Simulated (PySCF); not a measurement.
## SMILES [H][Pt]([H])(<-[C-]#[N+]C)<-[C-]#[N+]C, C4H8N2Pt: shieldings with and without spin–orbit coupling

Bonds: Pt1-C3 1.930 Å, Pt1-C10 1.930 Å, C3-N4 1.168 Å, N4-C5 1.402 Å, C10-N11 1.168 Å, N11-C12 1.402 Å. Pt1 carries H2, H9; C5 carries H6, H7, H8; C12 carries H13, H14, H15.

Calculated values (PySCF 2.14 with density-fitted X2C routines): GIAO shieldings, PBE0/pcSseg-1 (x2c-TZVPall-2c with s functions decontracted on Pt), isolated molecule, finite nuclei, structure from PBE0-D3(BJ)/def2-SVP.

Equivalent atoms are averaged.

Isotropic shieldings, spin-free X2C:
```csv
atoms,σ (ppm)
Pt1,3882
N4/N11,79.4
C3/C10,17.9
C5/C12,157.0
H2/H9,31.42
H6/H7/H8/H13/H14/H15,27.87
```

Q: Give the shieldings of the two-component calculation and the changes.

A: 
```json
{"atoms": "Pt1", "place against the nearest atom past Zn": "itself", "spin change": "+4435", "σ, full (ppm)": "8317"}
{"atoms": "N4/N11", "place against the nearest atom past Zn": "2 bonds away", "spin change": "-3.7", "σ, full (ppm)": "75.6"}
{"atoms": "C3/C10", "place against the nearest atom past Zn": "bonded", "spin change": "+13.3", "σ, full (ppm)": "31.2"}
{"atoms": "C5/C12", "place against the nearest atom past Zn": "3 bonds away", "spin change": "+0.2", "σ, full (ppm)": "157.2"}
{"atoms": "H2/H9", "place against the nearest atom past Zn": "bonded", "spin change": "-2.77", "σ, full (ppm)": "28.65"}
{"atoms": "H6/H7/H8/H13/H14/H15", "place against the nearest atom past Zn": "4 bonds away", "spin change": "+0.10", "σ, full (ppm)": "27.97"}
```

Spin change: spin–orbit X2C less spin-free X2C; at a heavy nucleus it also holds the spin-dependent field terms, which shield all compounds of the element alike (a few ppm at F already). Among H and C the largest spin change is at C3/C10 (bonded): shielded by 13.3 ppm, so its chemical shift falls against a spin-free estimate.

Q: How much does spin–orbit coupling lower the total energy, and what happens to the HOMO–LUMO gap?

A: With screened-nuclear spin–orbit coupling the energy falls by 468.2 eV, nearly all of it in the cores of the heavy atoms; the gap stays at 5.10 eV.

Cost: of two timed runs behind this (inputs of 15 atoms), the shorter needed 2.9 min of wall time and the longer 10 min, on one thread of Arm Neoverse V1. The hosts were shared, so the times are rough.
